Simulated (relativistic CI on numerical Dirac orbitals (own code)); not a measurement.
**Calculated levels, U⁴⁴⁺**

Calculated at this level of theory: Dirac-Coulomb-Breit CI, separate exchange-only KLI orbitals for each configuration, model QED, unscaled Slater integrals (own radial code, finite nucleus).

Configuration list (outside the closed core [Ar] 3d10): 4s2.4p6.4d10.4f2, 4s2.4p6.4d9.4f3, 4s2.4p6.4d10.4f.5s, 4s2.4p5.4d10.4f3, 4s2.4p6.4d10.4f.5p, 4s2.4p6.4d10.5s2, 4s.4p6.4d10.4f3, 4s2.4p6.4d10.4f.5d, 4s2.4p6.4d10.5s.5p, 4s2.4p6.4d9.4f2.5s, 4s2.4p6.4d10.5p2, 4s2.4p6.4d10.5s.5d, 4s2.4p6.4d9.4f.5s2, 4s2.4p6.4d10.4f.5f, 4s2.4p6.4d9.4f2.5p, 4p6.4d10.4f4. Levels of other configurations are missing.

The lowest level is 4s2.4p6.4d10.4f2 3H_4, with 81 % of that term; Hund's rules for 4s2.4p6.4d10.4f2 give 3H with J = 4, in agreement.

```csv
No.,Configuration,Term,J,E (eV),%,Next component (%),Landé g
1,4s2.4p6.4d10.4f2,3H,4,0.000,81,17 1G,0.836
2,4s2.4p6.4d10.4f2,3F,2,4.466,72,25 1D,0.767
3,4s2.4p6.4d10.4f2,3H,5,14.219,100,,1.027
4,4s2.4p6.4d10.4f2,3P,0,16.603,78,22 1S,
5,4s2.4p6.4d10.4f2,1G,4,16.610,44,40 3F,1.061
6,4s2.4p6.4d10.4f2,3F,3,16.898,100,,1.077
7,4s2.4p6.4d10.4f2,3H,6,21.844,52,48 1I,1.080
8,4s2.4p6.4d10.4f2,3P,2,23.118,47,31 1D,1.160
9,4s2.4p6.4d10.4f2,3P,1,26.460,100,,1.495
10,4s2.4p6.4d10.4f2,3F,4,31.956,59,38 1G,1.135
11,4s2.4p6.4d10.4f2,1I,6,32.388,52,48 3H,1.074
12,4s2.4p6.4d10.4f2,3P,2,39.040,49,44 1D,1.221
13,4s2.4p6.4d10.4f2,1S,0,52.515,78,22 3P,
14,4s2.4p6.4d9.4f3,5H°,4,288.459,29,20 3G°,0.923
15,4s2.4p6.4d9.4f3,5H°,3,288.777,41,26 5G°,0.730
16,4s2.4p6.4d9.4f3,5G°,2,289.831,77,21 3F°,0.416
17,4s2.4p6.4d9.4f3,5I°,5,291.294,24,21 3H°,0.941
18,4s2.4p6.4d9.4f3,3D°,2,293.774,27,19 5F°,1.158
19,4s2.4p6.4d9.4f3,5K°,6,293.907,23,22 3K°,0.943
20,4s2.4p6.4d9.4f3,3L°,7,293.910,36,23 5L°,0.944
21,4s2.4p6.4d9.4f3,5D°,1,295.346,29,22 3P°,1.172
22,4s2.4p6.4d9.4f3,3G°,4,297.729,24,20 3F°,1.048
23,4s2.4p6.4d9.4f3,3F°,3,299.351,23,20 3D°,1.104
24,4s2.4p6.4d9.4f3,5D°,0,300.204,68,29 3P°,
25,4s2.4p6.4d9.4f3,5H°,5,301.067,40,21 5G°,1.086
26,4s2.4p6.4d9.4f3,5G°,4,303.066,24,14 3F°,1.142
27,4s2.4p6.4d9.4f3,5I°,6,303.593,35,33 5H°,1.106
28,4s2.4p6.4d9.4f3,5G°,3,303.751,32,22 5D°,1.108
29,4s2.4p6.4d9.4f3,5G°,3,303.892,24,22 5D°,1.094
30,4s2.4p6.4d9.4f3,3H°,4,303.894,38,21 5G°,0.997
31,4s2.4p6.4d9.4f3,5L°,8,304.426,51,26 3L°,1.051
32,4s2.4p6.4d9.4f3,5G°,3,305.241,25,19 3F°,0.986
33,4s2.4p6.4d9.4f3,5K°,7,305.448,42,20 5I°,1.069
34,4s2.4p6.4d9.4f3,3H°,5,306.074,20,19 3G°,1.045
35,4s2.4p6.4d9.4f3,5D°,2,306.521,35,20 5P°,1.436
36,4s2.4p6.4d9.4f3,3I°,5,306.815,32,19 3G°,1.024
37,4s2.4p6.4d9.4f3,5P°,1,306.917,25,24 5D°,1.502
38,4s2.4p6.4d9.4f3,5F°,2,307.895,17,15 5S°,1.216
39,4s2.4p6.4d9.4f3,3F°,3,307.929,32,19 3G°,1.037
40,4s2.4p6.4d9.4f3,3H°,4,307.965,21,19 1G°,1.056
41,4s2.4p6.4d9.4f3,3H°,5,307.974,28,28 5G°,1.131
42,4s2.4p6.4d9.4f3,5L°,9,308.387,34,27 3M°,1.073
43,4s2.4p6.4d9.4f3,3H°,6,308.393,34,26 5G°,1.124
44,4s2.4p6.4d9.4f3,5D°,2,309.151,21,20 3F°,1.179
45,4s2.4p6.4d9.4f3,5D°,4,309.395,33,21 3F°,1.249
46,4s2.4p6.4d9.4f3,3I°,5,309.641,25,21 3H°,1.049
47,4s2.4p6.4d9.4f3,3H°,4,309.704,20,18 3G°,1.012
48,4s2.4p6.4d9.4f3,3I°,7,309.826,27,26 3K°,1.112
49,4s2.4p6.4d9.4f3,3M°,10,310.101,44,21 3N°,1.076
50,4s2.4p6.4d9.4f3,3K°,6,310.205,30,18 3I°,1.019
51,4s2.4p6.4d9.4f3,5D°,1,310.419,38,32 3D°,0.999
52,4s2.4p6.4d9.4f3,3I°,7,310.511,38,22 3L°,1.071
53,4s2.4p6.4d9.4f3,3F°,2,310.946,41,19 5G°,0.797
54,4s2.4p6.4d9.4f3,3H°,6,311.531,23,19 3I°,1.082
55,4s2.4p6.4d9.4f3,3L°,8,311.622,30,28 3K°,1.095
56,4s2.4p6.4d9.4f3,3P°,0,312.221,49,30 5D°,
57,4s2.4p6.4d9.4f3,3H°,4,312.365,30,20 3F°,1.034
58,4s2.4p6.4d9.4f3,3G°,3,312.663,24,20 5D°,1.085
59,4s2.4p6.4d9.4f3,3D°,2,313.324,29,22 5D°,1.208
60,4s2.4p6.4d9.4f3,5H°,6,313.397,31,22 3I°,1.083
61,4s2.4p6.4d9.4f3,1H°,5,314.925,22,21 3H°,1.027
62,4s2.4p6.4d9.4f3,3F°,2,314.939,40,19 5G°,0.843
63,4s2.4p6.4d9.4f3,3K°,8,315.026,28,22 3L°,1.067
64,4s2.4p6.4d9.4f3,3D°,1,316.062,52,21 5D°,1.004
65,4s2.4p6.4d9.4f3,3S°,1,316.271,30,20 3P°,1.582
66,4s2.4p6.4d9.4f3,3G°,3,316.537,40,13 1F°,0.993
67,4s2.4p6.4d9.4f3,3H°,4,316.604,21,19 5G°,1.055
68,4s2.4p6.4d9.4f3,5I°,6,316.838,36,28 3I°,1.064
69,4s2.4p6.4d9.4f3,5D°,0,317.464,56,27 3P°,
70,4s2.4p6.4d9.4f3,3G°,4,317.796,20,19 3H°,1.092
```

Energies count from the lowest computed level; ° marks odd parity.

The mean weight of the leading LS term, summed over parents, in these 70 levels is 40 %, and that of the leading jj configuration (from the same eigenvectors) 87 %, so the LS labels are nominal.

At this charge energies of transitions that change n are usually good to better than 1 %, and those within a shell (Δn = 0) to a few per cent.

LS names give the leading component of a level, which can be under half, so a name can repeat, a term be missing and a line seem to break the LS rules.

Timing: the run behind this took 1.6 s of wall time on one thread (processor not recorded).
